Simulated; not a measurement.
Species: neutral osmium. Configuration: [Xe] 4f14 5d6 6s2 (the NIST ground configuration). All-electron calculation, scalar-relativistic Kohn-Sham, Wu-Cohen GGA, spin-unpolarised, spherical densities, point nucleus. Program: a radial shooting solver on a logarithmic mesh with Libxc functionals.

Normalised radial functions P(r) = r R(r), r in bohr:

```
   r/bohr * 5s, o 4f, + 6p (the largest magnitude, 1.37, reaches the edge; | marks zero, & curves that meet)
 0.001473                             & *
 0.001729                             & *
 0.002029                             & *
 0.002381                             &  *
 0.002794                             &  *
 0.003279                             &  *
 0.003879                             &  *
 0.004552                             &   *
 0.005342                             &   *
 0.006268                             &   *
 0.007356                             &   *
 0.008633                             &   *
  0.01013                             &   *
  0.01189                             &  *
  0.01395                             o+ *
  0.01637                             o+*
  0.01921                             o&
  0.02255                            *o+
  0.02646                           * o+
  0.03105                         *   o+
  0.03644                        *    o+
  0.04276                       *     o+
  0.05018                       *     |&
  0.05888                        *    |&
   0.0691                         *   +o
  0.08109                            *+ o
  0.09516                            +|  &
   0.1126                            +|    o*
   0.1321                           + |      o *
    0.155                           + |        *o
   0.1819                            +|     *       o
   0.2135                             +*               o
   0.2505                        *    |+                   o
    0.294                  *          | +                     o
    0.345                *            | +                       o
   0.4049                  *          | +                        o
   0.4751                         *   |+                        o
   0.5575                             +    *                  o
   0.6543                           + |              *     o
   0.7678                          +  |                o   *
    0.901                         +   |            o          *
    1.057                          +  |        o            *
    1.241                           + |     o           *
    1.456                             +   o       *
    1.709                             | o+   *
    2.005                             |o  *+
    2.353                             |o*    +
    2.762                             o*       +
    3.267                             &         +
    3.834                             &         +
    4.499                             &        +
    5.279                             &       +
    6.195                             &     +
     7.27                             &    +
    8.532                             &  +
    10.01                             & +
    11.75                             &+
    13.79                             &+
    16.18                             &
```

5s: eigenvalue -91.595 eV, 4 radial nodes at r = 0.0210, 0.0840, 0.218, 0.509 bohr, <r> = 1.01 bohr, 90 % of the charge inside 1.44 bohr. 4f: eigenvalue -52.011 eV, 0 radial nodes, <r> = 0.557 bohr, 90 % of the charge inside 0.909 bohr. 6p (empty): eigenvalue -1.220 eV, 4 radial nodes at r = 0.0763, 0.220, 0.536, 1.44 bohr, <r> = 4.66 bohr, 90 % of the charge inside 7.35 bohr.

Cost: the calculation behind this took 0.26 s of wall time on one thread (processor not recorded).
